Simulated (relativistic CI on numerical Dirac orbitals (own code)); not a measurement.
**Np86+: computed level list**

Calculated at this level of theory: Dirac-Coulomb-Breit CI, KLI orbitals optimised for each configuration, model QED (radiative potential, 1s self-energy scaled to tabulated hydrogen-like ionisation energies), unscaled Slater integrals (own radial code, finite nucleus).

Configurations in the expansion (outside the closed core 1s2): 2s²2p³, 2s2p⁴, 2p⁵, 2s²2p²3s, 2s²2p²3p, 2p⁴3s, 2s²2p²3d, 2p⁴3p, 2p⁴3d, 2s2p³3s, 2s2p³3p, 2s2p³3d, 2s²2p²4s, 2s²2p²4p, 2s²2p²4d, 2s²2p²4f, 2s²2p3s², 2s²2p3s3p, 2s²2p3s3d, 2s²2p²5s, 2s²2p3p², 2s²2p²5p, 2s²2p²5d, 2s²2p²5f, 2s²2p²5g, 2s2p³4s, 2s²2p3p3d, 2s2p³4p, 2s2p²3s², 2s²2p3d², 2s2p³4d, 2s2p³4f, 2s2p²3s3p, 2s2p²3s3d, 2s2p²3p², 2s2p²3p3d. Levels of other configurations are missing.

```csv
No.,Configuration,Term,J,E (eV),%,Landé g,jj configuration (%)
41,2s²2p²3p,⁴S°,3/2,19390.7,35,1.413,2p1/2 2p3/2 3p3/2 (100)
42,2s²2p²3p,²D°,5/2,19399.0,68,1.151,2p1/2 2p3/2 3p3/2 (100)
43,2s²2p²3p,²P°,1/2,19433.5,88,0.581,2p1/2 2p3/2 3p3/2 (100)
44,2s²2p²3d,⁴F,5/2,19479.4,51,0.934,2p1/2 2p3/2 3d3/2 (100)
45,2s²2p²3d,⁴F,3/2,19480.2,43,0.912,2p1/2 2p3/2 3d3/2 (100)
46,2s²2p²3d,⁴D,1/2,19491.0,77,0.279,2p1/2 2p3/2 3d3/2 (100)
47,2s²2p²3d,²G,7/2,19495.8,57,0.970,2p1/2 2p3/2 3d3/2 (100)
48,2s²2p²3d,²D,5/2,19514.5,38,1.095,2p1/2 2p3/2 3d3/2 (100)
49,2s²2p²3d,²D,3/2,19520.6,48,1.076,2p1/2 2p3/2 3d3/2 (100)
50,2s²2p²3d,²P,1/2,19534.8,40,1.496,2p1/2 2p3/2 3d3/2 (100)
51,2s²2p²3d,⁴D,7/2,19755.3,44,1.291,2p1/2 2p3/2 3d5/2 (92)
52,2s²2p²3d,²G,9/2,19776.4,66,1.145,2p1/2 2p3/2 3d5/2 (100)
53,2s²2p²3d,²P,3/2,19780.1,43,1.315,2p1/2 2p3/2 3d5/2 (96)
54,2s²2p²3d,²F,5/2,19784.0,44,1.102,2p1/2 2p3/2 3d5/2 (100)
55,2s²2p²3d,²D,5/2,19799.5,50,1.264,2p1/2 2p3/2 3d5/2 (94)
56,2s2p³3p,⁴D,7/2,19804.3,29,1.268,2s 2p3/2 3p3/2 (56)
57,2s²2p²3d,²F,7/2,19814.2,45,1.223,2p1/2 2p3/2 3d5/2 (64)
58,2s²2p²3d,²D,3/2,19817.5,22,1.257,2s 2p3/2 3p3/2 (61)
59,2s²2p²3d,²D,3/2,19827.4,37,1.131,2p1/2 2p3/2 3d5/2 (65)
60,2s²2p²3d,²P,1/2,19828.1,54,1.259,2p1/2 2p3/2 3d5/2 (98)
61,2s2p³3p,⁴P,5/2,19846.8,36,1.366,2s 2p3/2 3p3/2 (95)
62,2s2p³3p,²P,1/2,19852.1,41,1.336,2s 2p3/2 3p3/2 (99)
63,2s²2p²4s,⁴P,1/2,19897.8,42,1.956,2p1/2^2 4s (93)
64,2s2p³3d,⁴D°,5/2,19937.4,30,1.201,2s 2p3/2 3d3/2 (100)
65,2s2p³3p,²D,5/2,19939.5,34,1.245,2s 2p3/2 3p3/2 (99)
66,2s2p³3d,⁴D°,3/2,19946.0,30,1.295,2s 2p3/2 3d3/2 (100)
67,2s2p³3d,²F°,7/2,19947.5,28,1.171,2s 2p3/2 3d3/2 (99)
68,2s2p³3d,⁴P°,1/2,19955.0,46,2.100,2s 2p3/2 3d3/2 (100)
69,2s²2p²4p,²P°,1/2,19964.1,47,0.655,2p1/2^2 4p1/2 (98)
70,2s2p³3p,²P,3/2,19965.2,38,1.213,2s 2p3/2 3p3/2 (99)
71,2s2p³3p,⁴P,1/2,19977.6,35,1.732,2s 2p3/2 3p3/2 (93)
72,2s2p³3d,²D°,3/2,20063.3,40,0.885,2s 2p3/2 3d3/2 (99)
73,2s2p³3d,²F°,5/2,20066.5,38,0.908,2s 2p3/2 3d3/2 (100)
74,2s2p³3d,⁴D°,1/2,20083.5,43,0.595,2s 2p3/2 3d3/2 (98)
75,2s2p³3d,⁴F°,9/2,20212.3,52,1.298,2s 2p3/2 3d5/2 (100)
76,2s2p³3d,⁴D°,5/2,20245.6,29,1.298,2s 2p3/2 3d5/2 (100)
77,2s2p³3d,⁴D°,7/2,20251.1,41,1.273,2s 2p3/2 3d5/2 (99)
78,2s2p³3d,²D°,3/2,20264.2,32,1.168,2s 2p3/2 3d5/2 (99)
79,2s2p³3d,²P°,1/2,20288.8,51,0.790,2s 2p3/2 3d5/2 (100)
80,2s2p³3d,²F°,7/2,20352.1,36,1.160,2s 2p3/2 3d5/2 (100)
81,2s2p³3d,²D°,5/2,20373.8,41,1.136,2s 2p3/2 3d5/2 (100)
82,2s2p³3d,²P°,3/2,20376.9,33,1.249,2s 2p3/2 3d5/2 (99)
83,2s²2p²4p,²P°,3/2,20480.4,36,1.319,2p1/2^2 4p3/2 (99)
84,2s²2p²4d,²D,3/2,20523.2,44,0.785,2p1/2^2 4d3/2 (100)
85,2s²2p²4d,²D,5/2,20650.8,38,1.187,2p1/2^2 4d5/2 (100)
```

Energies count from the lowest computed level; ° marks odd parity. Filled j subshells are mostly left out of the jj labels.

The mean weight of the leading LS term, summed over parents, in these 45 levels is 43 %, and that of the leading jj configuration (from the same eigenvectors) 95 %, so the LS labels are nominal.

At this charge energies of transitions that change n are usually good to better than 1 %, and those within a shell (Δn = 0) to a few per cent.

LS names give the leading component of a level, which can be under half, so a name can repeat, a term be missing and a line seem to break the LS rules.

Timing: the run behind this took 4.3 s of wall time on one thread (processor not recorded).
